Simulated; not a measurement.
Candidate structures and what became of them. [GeH5Si]+. Multiplicity 1 throughout.

Atoms are numbered as in this geometry, which each start damages in one way:

```xyz
7

Si     1.3033    -0.1404     0.0049
Ge    -1.0676     0.1040    -0.0068
H      2.2646     0.9695    -0.0208
H      2.0591    -1.3974     0.0446
H     -1.5828    -0.3482     1.3185
H     -1.3593     1.5516    -0.2316
H     -1.6174    -0.7390    -1.1089
```
Charge +1, spin multiplicity 1.

The numbers are results of PBE-D3(BJ)/def2-TZVP, restricted, not measurements.

```csv
,start,first stationary point,final structure,point group,ΔE (kcal/mol)
A,"every atom displaced at random, sigma 0.20 A",minimum,same bonds,Cs,9.0
B,bond Ge2-H6 stretched by 0.9 A,minimum,same bonds,Cs,9.0
C,"every atom displaced at random, sigma 0.10 A",minimum,same bonds,Cs,9.0
D,"every atom displaced at random, sigma 0.30 A","first-order saddle (Cs; mode on H; against the end: another conformation, H–Ge–Si–H torsions 0/58/122/180° against 28/31/86/89/154/156°)",same bonds,Cs,9.0
E,bond Si1-H4 stretched by 1.4 A,minimum,same bonds,Cs,9.0
F,all coordinates scaled by 0.88,minimum,same bonds,Cs,9.0
G,"every atom displaced at random, sigma 0.40 A",minimum,same bonds,Cs,9.0
H,positions of Si1 and Ge2 exchanged,minimum,"lost Si–H, Si–H, Ge–H, Ge–H …; formed Si–H, Si–H, Si–H, Ge–H … (bonds: 2 Ge–H, 1 Ge–Si, 3 H–Si)",Cs,0.0
```

A symmetric start tends to keep its symmetry and may stop on a saddle point; such points were followed down their imaginary modes. ΔE is the electronic energy of the final structure above the lowest one found. Bonds are judged by distance (1.2 times the sum of covalent radii, 1.32 for bridging hydrogen, 1.5 where pieces are held stiffly; atoms across a flat four-ring of two O, N, S or halogen bridges, and doubly bridged s-block atoms, are not joined). An optimiser finds the nearest stationary point, so a lower structure may exist.
